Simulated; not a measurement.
Results of a calculation; reference values are marked as such.
Lv, configuration [Rn] 5f13 6d9.5 7s2 7p5.5 (fractional occupations, a model configuration). Code: a radial shooting solver on a logarithmic mesh with Libxc functionals. Model: scalar-relativistic Kohn-Sham, PBE, spin-polarised, spherical densities, finite nucleus; open shells are filled with parallel spins first (spin-orbit coupling, left out, can overturn this in heavy ions); Fermi nuclear charge, rms radius 6.12 fm (estimated from 0.836 A^(1/3) + 0.57 fm).

Unscreened Slater integrals over Kohn-Sham orbitals (hartree). They are taken over the spin-up orbitals.

integral,value
"F0(7p,7p)",0.32320
"F2(7p,7p)",0.17497
"F0(7p,7s)",0.37465
"G1(7p,7s)",0.17919
"F0(7p,6d)",0.39686
"F2(7p,6d)",0.13479
"G1(7p,6d)",0.051765
"G3(7p,6d)",0.043527
"F0(7s,7s)",0.47971
"F0(7s,6d)",0.54223
"G2(7s,6d)",0.17416
"F0(6d,6d)",0.66833
"F2(6d,6d)",0.36095
"F4(6d,6d)",0.24578

Derived for the open shells (J is the average intra-shell exchange parameter used in DFT+U). 6d: Racah B = F2/49 - 5 F4/441 = 0.004580 hartree, C = 35 F4/441 = 0.01951 hartree, C/B = 4.26, F4/F2 = 0.681, J = (F2 + F4)/14 = 0.04334 hartree. 7p: J = F2/5 = 0.03499 hartree.

Time and hardware: the calculation behind this took 0.4 s of wall time on one thread (processor not recorded).
